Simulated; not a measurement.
Reactions of AlH4NO, SMILES `[NH2][AlH][OH]`.

Program: an electronic-structure code. Geometries: PBE0-D4/def2-TZVP. ΔE: electronic, gas phase. CBS: MP2 limit from def2 TZ/QZ plus the TZ coupled-cluster correction, frozen cores. Small cases extrapolate CCSD(T) itself. Functionals use def2-TZVPP. Open shells (•) are unrestricted, without spin–orbit coupling. Spin–orbit coupling would lower the free atoms: a little for Al, O. def2 core potentials past Kr. Bonds to Ge, In, Te are less sure, by a few kJ/mol each and by 10 to 20 or more in all where they break to atoms, as the def2 sets lack core-valence functions. Scalar relativity is left out up to krypton. One conformer a species, not always the lowest.

```csv
reaction,ωB97X-V (kJ/mol),ωB97M-V (kJ/mol),CCSD/CBS(def2) (kJ/mol),CCSD(T)/CBS(def2) (kJ/mol)
`[NH2][AlH][OH]` + `CO[Si](C)(O)F` → `C[Si](O)(F)[AlH][OH]` + `CON`,437,452,461,456
`[NH2][AlH][OH]` + `F[C](F)F`• → `[NH2][Al][OH]`• + `FC(F)F`,-87,-89,-96,-99
`[NH2][AlH][OH]` + `[SiH3]`• → `[NH2][Al][OH]`• + SiH₄,-26,-22,-25,-27
`[NH2][AlH][OH]` → Al• + 4 H• + N• + O•,2398,2402,2365,2405
`[NH2][AlH][OH]` + CH₃NH₂ → `C[NH][AlH][OH]` + NH₃,3,3,3,2
`[NH2][AlH][OH]` + `[CH3][In]([F])[SiH3]` → `[NH2][AlH][SiH3]` + `[CH3][In]([OH])[F]`,135,144,139,135
`[NH2][AlH][OH]` + `B[N](C)[GeH3]` → `[CH3][Al]([NH2])[OH]` + `B[NH][GeH3]`,-72,-77,-76,-74
`[NH2][AlH][OH]` + `FCSC[SiH3]` → `[NH2][Al]([OH])[CH2][SiH3]` + `FCS`,-58,-62,-63,-61
`[NH2][AlH][OH]` + `OC[SiH2][TeH]` → `[NH2][AlH][SiH2][TeH]` + `OCO`,139,148,148,146
`[NH2][AlH][OH]` + CH₃OH → `C[O][AlH][NH2]` + H₂O,4,4,3,3
```

Largest T1 diagnostic: 0.018, for Al•.

Extrapolated directly: `[NH2][AlH][OH]` → Al• + 4 H• + N• + O•; `[NH2][AlH][OH]` + CH₃OH → `C[O][AlH][NH2]` + H₂O.

Wall-clock times of runs on species here (3 to 13 atoms): PBE0-D4/def2-TZVPP single point (27 runs), 0.2 to 5.5 s each on 2 to 4 threads, plus one NVIDIA H100 GPU for 2 of the runs; PBE0-D4/def2-TZVP vibrational analysis (20 runs), 0.8 s to 3.4 min each on 2 to 4 threads, plus one NVIDIA H100 GPU for one of the runs. They ran on various AMD EPYC, Arm Neoverse and Intel Xeon processors (where recorded). Some hosts and some GPUs were shared, and the program was a development build.
